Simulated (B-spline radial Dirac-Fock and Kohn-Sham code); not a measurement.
**Kohn-Sham estimates against Dirac-Fock for the levels of No³⁺**

System: No³⁺, configuration [Rn] 5f12 7s1 (not the ground configuration).

The density-functional columns are spherical, spin-unpolarised Dirac-Kohn-Sham results without Breit or QED terms: −ε is minus the orbital energy of the initial state and ΔSCF the difference of two total energies. The reference in the last column comes from ΔSCF Dirac-Fock with Breit, self-energy and vacuum polarisation, finite nucleus, configuration average. All numbers are from a radial atomic solver, in eV; a selection of levels is shown. The Kohn-Sham columns are given as differences from the reference. For the 1s level of heavy atoms much of the gap between ΔSCF and the reference is the Breit and QED part, -1065.5 eV here; for other levels the error of the functional can be larger.

| level | LDA −ε − DF | LDA ΔSCF − DF | Dirac-Fock |
| --- | --- | --- | --- |
| 1s | +154.1 | +1077.0 | 149247.1 |
| 2s | -182.0 | -1.5 | 29278.9 |
| 2p1/2 | -84.5 | +157.2 | 28303.9 |
| 2p3/2 | -158.0 | +14.4 | 21898.4 |
| 3s | -128.7 | -74.6 | 7732.8 |
| 3p1/2 | -98.1 | -38.5 | 7287.3 |
| 3p3/2 | -103.8 | -55.4 | 5760.6 |
| 3d3/2 | -77.6 | -18.5 | 5079.1 |
| 3d5/2 | -82.0 | -26.4 | 4793.5 |
| 4s | -78.0 | -54.6 | 2151.7 |
| 4p1/2 | -65.3 | -41.5 | 1943.6 |
| 4p3/2 | -63.8 | -43.0 | 1522.1 |
| 4d3/2 | -47.7 | -26.4 | 1197.2 |
| 4d5/2 | -47.4 | -26.9 | 1123.2 |
| 5s | -31.9 | -19.7 | 542.0 |
| 5p1/2 | -25.7 | -13.7 | 453.5 |
| 5p3/2 | -28.1 | -17.1 | 344.4 |
| 5d3/2 | -17.7 | -7.3 | 213.4 |
| 5d5/2 | -17.8 | -7.6 | 197.0 |
| 5f | -5.9 | +2.9 | 49.63 |
| 6p1/2 | -6.4 | +1.2 | 80.93 |
| 6p3/2 | -5.4 | +1.3 | 61.21 |
| 7s | -2.1 | +1.7 | 29.76 |

Values without a named source are computed, but for edge energies of neutral atoms, which are taken from tables.
